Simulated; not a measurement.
`N[SiH](F)C[SiH3]` + NH₃ → `NC[SiH3]` + `N[SiH2]F`  (substitution at a C–Si bond)

Computed with an electronic-structure code on PBE0-D4/def2-TZVP structures; ΔE is electronic, products minus reactants. CCSD(T)/CBS is the MP2 limit (def2-TZVPP, def2-QZVPP) plus CCSD(T) − MP2 in def2-TZVPP, frozen cores. This one scheme is used for every species. Functionals use def2-TZVPP. B3LYP here is the variant with VWN-RPA as its local correlation; programs differ in this. Each species was taken in one conformer, which may not be the lowest.

CCSD(T)/CBS gives +113.1 kJ/mol.

Another level gave +104.9 kJ/mol. Which?
A. B3LYP/def2-TZVPP
B. B2PLYP/def2-TZVPP
C. CCSD(T)/def2-TZVPP
D. MP2/def2-TZVPP

B. B2PLYP 104.9, MP2/def2-TZVPP 115.8, B3LYP 98.4, CCSD(T)/def2-TZVPP 110.7 kJ/mol.

Largest T1 diagnostic among the species: 0.011.

In def2-TZVPP, CCSD(T) changes the Hartree–Fock value by +15.3 kJ/mol (the triples alone add +2.0 kJ/mol) and MP2 changes it by +20.4 kJ/mol. The D4 term adds +9.0 kJ/mol with B3LYP and +5.2 kJ/mol with PBE0; it sums over pairs of atoms, weighted by their polarisabilities, and B3LYP, whose exchange is more repulsive, gets the larger term.

CCSD(T)/CBS has its own doubt, a few kJ/mol and more with outer-core shells, so smaller differences from it don't rank the levels.

Wall times of runs on species here (4 to 13 atoms): PBE0-D4/def2-TZVPP single point (4 runs), 0.46 to 3.3 s each on 2 to 4 threads; PBE0-D4/def2-TZVP vibrational analysis (3 runs), 7.5 to 81 s each on 2 threads. They ran on AMD EPYC 7R13 or Arm Neoverse V2 (where recorded). Some hosts were shared, so the times are rough. The program was a development build.
